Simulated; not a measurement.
```yaml
crystal:
  periodic: [false, false, false]
  atoms:
    - {symbol: Cu, position_ang: [-1.374409, -0.724277, -2.179124]}
    - {symbol: S, position_ang: [-1.413565, -0.740209, -0.030107]}
    - {symbol: C, position_ang: [-0.961309, 1.036376, 0.394882]}
    - {symbol: C, position_ang: [0.487706, 1.013422, 0.899889]}
    - {symbol: C, position_ang: [1.208891, -0.156241, 0.217548]}
    - {symbol: C, position_ang: [0.293270, -1.364206, 0.382289]}
    - {symbol: H, position_ang: [-1.684307, 1.398899, 1.150521]}
    - {symbol: H, position_ang: [-1.084236, 1.626238, -0.531975]}
    - {symbol: H, position_ang: [0.983963, 1.985043, 0.700290]}
    - {symbol: H, position_ang: [0.498667, 0.861155, 2.000036]}
    - {symbol: H, position_ang: [1.348909, 0.053157, -0.864965]}
    - {symbol: H, position_ang: [2.208783, -0.345069, 0.660433]}
    - {symbol: H, position_ang: [0.514294, -2.207963, -0.297299]}
    - {symbol: H, position_ang: [0.270740, -1.733452, 1.428336]}
    - {symbol: F, position_ang: [-1.297387, -0.702853, -3.930754]}
basis:
  gaussian: {orbitals: def2-TZVPD, initial_orbitals: start.molden}
total_charge: -1
magnetization: {spin_polarized: true, initial_magnetization: 1}
hamiltonian: {xc: {name: wB97M-V}}
scf: {omitted_lower_state_checks: [starts]}
output: {orbitals: {seedname: orbitals}}
```

The file start.molden holds the orbitals of an earlier run on this structure, at another level or in another basis.

```sh
$ dft run in.yaml --threads 4 --pin off --events-out ev --progress --plain --max-ram 4787MiB
```

Problem. Does this run fit into the memory that it is given?

Solution. No. It has 354 basis functions, and the program plans for 7 GiB where 5 GiB are given.

The wB97M-V/def2-TZVPD single point behind this (15 atoms in its input) lasted 7 s of wall time on 4 threads of Arm Neoverse V1. The host was shared, and the program was a development build.
